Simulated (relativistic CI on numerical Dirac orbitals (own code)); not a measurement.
What each ingredient does to the levels of Ds LXXIII

Base calculation: Dirac-Coulomb-Breit CI, orbitals from a KLI potential per configuration, model QED, unscaled Slater integrals.

Configurations in the expansion (outside the closed core [Ar] 3d10): 4s²4p⁶4d², 4s²4p⁶4d4f, 4s²4p⁵4d³, 4s²4p⁵4d²4f, 4s4p⁶4d³, 4s4p⁶4d²4f, 4s²4p⁶4f5s, 4s²4p⁶4d5s, 4s²4p⁶4d5p, 4s²4p⁶4d5d, 4s²4p⁵4d²5s, 4s²4p⁶4d5f, 4s²4p⁶5s5p, 4s²4p⁶4d5g, 4s²4p⁶4d6s, 4s4p⁶4d²5s, 4s²4p⁶4f², 4s²4p⁵4f³, 4s4p⁶4f³, 4p⁶4d⁴, 4p⁵4d⁵, 4p⁵4d⁴4f, 4s²4p⁶4f5p, 4s²4p⁵4f²5p, 4s4p⁶4f²5p, 4s²4p⁶5s², 4s²4p⁵4f5s², 4s4p⁶4f5s², 4s²4p⁶5p², 4s²4p⁵4f5p², 4s4p⁶4f5p², 4s4p⁶4d5s², 4s4p⁵4d4f5s², 4p⁶4d4f5s². Double excitations out of closed p, d and f shells are left out; levels of such configurations are missing from the list, as are those of other unlisted configurations, and high levels can miss mixing partners. These lack a partner that the ground configuration has and come out too high: 4s²4p⁵4d²5s, 4s4p⁶4d²5s.

The lowest level and the first level of each name with at least 55 % of one term (blank where a level has no safe partner in the second run):

| Level | Base (eV) | Shift (eV) |
| --- | --- | --- |
| 4s²4p⁶4d² ³F2 | 0.000 | 0.000 |
| 4s²4p⁶4d² ³P0 | 16.556 | 0.000 |
| 4s²4p⁶4d² ³F3 | 145.480 | +0.001 |
| 4s²4p⁶4d² ¹G4 | 155.397 | +0.001 |
| 4s²4p⁶4d² ³P1 | 155.434 | 0.000 |
| 4s²4p⁶4d² ³F4 | 296.528 | +0.001 |
| 4s²4p⁶4d² ¹S0 | 319.163 | -0.003 |
| 4s²4p⁶4d4f ³H°4 | 494.623 | +2.135 |
| 4s²4p⁶4d4f ³H°5 | 555.044 | +2.017 |
| 4s²4p⁵4d³ ³I°7 | 600.050 | +0.228 |

At this charge energies of transitions that change n are usually good to better than 1 %, and those within a shell (Δn = 0) to a few per cent.

(1) One thing was changed in a second run, which moved the levels as shown. Which?
A. P86 correlation estimate
B. configuration mixing switched off
C. Breit term removed
D. non-relativistic limit
E. QED terms removed
F. one mean potential for all configurations

Results:

(1) A. P86 correlation estimate. A correlation estimate moves all levels of a configuration together before mixing; mixed levels move by a weighted share.

LS names give the leading component of a level, which can be under half, so a name can repeat, a term be missing and a line seem to break the LS rules.

Cost: two timed runs behind this took 8.6 s of wall time each, on one thread of Intel Xeon Platinum 8488C (Sapphire Rapids). The hosts were shared with other jobs, which can slow a run.
